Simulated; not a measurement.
Reactions of `CN[CH2][SnH3]`.

Isolated molecules relaxed with PBE0-D4/def2-TZVP; ΔE leaves out vibrations. CBS: MP2 limit from def2 TZ/QZ plus the TZ coupled-cluster correction, frozen cores. This one scheme is used for every species. Functionals use def2-TZVPP. B3LYP here is the variant with VWN-RPA as its local correlation; programs differ in this. Elements past krypton have def2 core potentials. For Ge, Se, Sn outer-core shells are correlated without core-valence functions, which leaves a few kJ/mol of doubt a bond. Scalar relativity is left out up to krypton. Each species was taken in one conformer, which may not be the lowest.

```json
{"reaction": "`CN[CH2][SnH3]` + `[CH3][SnH]([F])[SH]` → `C[S][SnH]([CH3])[F]` + `N[CH2][SnH3]`", "B3LYP-D4 (kcal/mol)": "-1.9", "ωB97M-V (kcal/mol)": "-1.8", "r2SCAN-D4 (kcal/mol)": "-1.9", "ωB97X-V (kcal/mol)": "-1.5"}
{"reaction": "`CN[CH2][SnH3]` + `NCS` → `N[CH2][SnH3]` + `CNCS`", "B3LYP-D4 (kcal/mol)": "0.6", "ωB97M-V (kcal/mol)": "0.6", "r2SCAN-D4 (kcal/mol)": "0.7", "ωB97X-V (kcal/mol)": "0.6"}
{"reaction": "`CN[CH2][SnH3]` + `C[SiH2][NH][GeH3]` → `C[SiH2][NH][SnH3]` + `CN[CH2][GeH3]`", "B3LYP-D4 (kcal/mol)": "-0.2", "ωB97M-V (kcal/mol)": "-0.2", "r2SCAN-D4 (kcal/mol)": "-0.4", "ωB97X-V (kcal/mol)": "-0.3"}
{"reaction": "`CN[CH2][SnH3]` + CH₃SH → `C[S][SnH3]` + dimethylamine", "B3LYP-D4 (kcal/mol)": "-20.4", "ωB97M-V (kcal/mol)": "-19.6", "r2SCAN-D4 (kcal/mol)": "-20.7", "ωB97X-V (kcal/mol)": "-19.7"}
{"reaction": "`CN[CH2][SnH3]` + `CCOC` → `CC[O][SnH3]` + ethylmethylamine", "B3LYP-D4 (kcal/mol)": "-20.4", "ωB97M-V (kcal/mol)": "-20.3", "r2SCAN-D4 (kcal/mol)": "-21.1", "ωB97X-V (kcal/mol)": "-20.7"}
{"reaction": "`CN[CH2][SnH3]` + `C[S][AlH2]` → `[AlH2][S][SnH3]` + ethylmethylamine", "B3LYP-D4 (kcal/mol)": "-28.5", "ωB97M-V (kcal/mol)": "-29.1", "r2SCAN-D4 (kcal/mol)": "-29.7", "ωB97X-V (kcal/mol)": "-29.2"}
{"reaction": "`CN[CH2][SnH3]` + `NC1C[SiH2]1` → `[SnH3][CH]1C[SiH2]1` + `CNCN`", "B3LYP-D4 (kcal/mol)": "-8.7", "ωB97M-V (kcal/mol)": "-9.3", "r2SCAN-D4 (kcal/mol)": "-9.4", "ωB97X-V (kcal/mol)": "-9.3"}
{"reaction": "`CN[CH2][SnH3]` + `S=C[SiH2][SeH]` → `S=C[SiH2][SnH3]` + `CNC[SeH]`", "B3LYP-D4 (kcal/mol)": "10.3", "ωB97M-V (kcal/mol)": "11.8", "r2SCAN-D4 (kcal/mol)": "10.5", "ωB97X-V (kcal/mol)": "11.2"}
{"reaction": "`CN[CH2][SnH3]` + `C=N` → `C=NCNC` + `[SnH4]`", "B3LYP-D4 (kcal/mol)": "0.2", "ωB97M-V (kcal/mol)": "0.3", "r2SCAN-D4 (kcal/mol)": "-0.6", "ωB97X-V (kcal/mol)": "-0.4"}
{"reaction": "`CN[CH2][SnH3]` + `C[SiH2]N` → `C[SiH2][NH][SnH3]` + dimethylamine", "B3LYP-D4 (kcal/mol)": "-7.9", "ωB97M-V (kcal/mol)": "-7.4", "r2SCAN-D4 (kcal/mol)": "-7.6", "ωB97X-V (kcal/mol)": "-8.0"}
```

(1) Give the CCSD(T)/CBS values in the same order. (Best estimate.)

Largest T1 diagnostic: 0.015, for `S=C[SiH2][SnH3]`.

## Answers

(1) Computed: -2.2, 0.7, -0.8, -19.7, -21.5, -29.5, -10.1, 12.2, 2.6, -8.1 kcal/mol.

Wall-clock times of runs on species here (5 to 13 atoms): PBE0-D4/def2-TZVPP single point (27 runs), 0.35 to 4.7 s each on 2 to 4 threads, plus one NVIDIA H100 GPU for one of the runs; wB97X-V/def2-TZVPP single point (27 runs), 0.9 to 14 s each on 2 to 4 threads, plus one NVIDIA H100 GPU for one of the runs; wB97M-V/def2-TZVPP single point (27 runs), 1.1 to 19 s each on 2 to 4 threads, plus one NVIDIA H100 GPU for one of the runs; PBE0-D4/def2-TZVP vibrational analysis (19 runs), 7.5 s to 5.2 min each on 2 to 4 threads, plus one NVIDIA H100 GPU for one of the runs. They ran on various AMD EPYC, Arm Neoverse and Intel Xeon processors (where recorded). Some hosts and some GPUs were shared, so the times are rough. The program was a development build.
